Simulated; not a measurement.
The palladium ion Pd+, configuration [Kr] 4d9 (the NIST ground configuration). All-electron calculation, Dirac Kohn-Sham, PBE, spin-unpolarised, spherical densities, finite nucleus; open shells fill j = l - 1/2 first; Fermi nuclear charge, rms radius 4.5318 fm. Program: a radial shooting solver on a logarithmic mesh with Libxc functionals.

X-ray form factor f0, the Fourier transform of the density (f0(0) = 45):

sin(theta)/lambda (1/angstrom),f0 (electrons)
0.05,44.351
0.1,42.564
0.15,40.027
0.2,37.158
0.25,34.278
0.3,31.581
0.4,27.049
0.5,23.681
0.6,21.206
0.8,17.697
1,14.880
1.25,11.765
1.5,9.290
2,6.462

The run behind this took 0.11 s of wall time on one thread (processor not recorded).
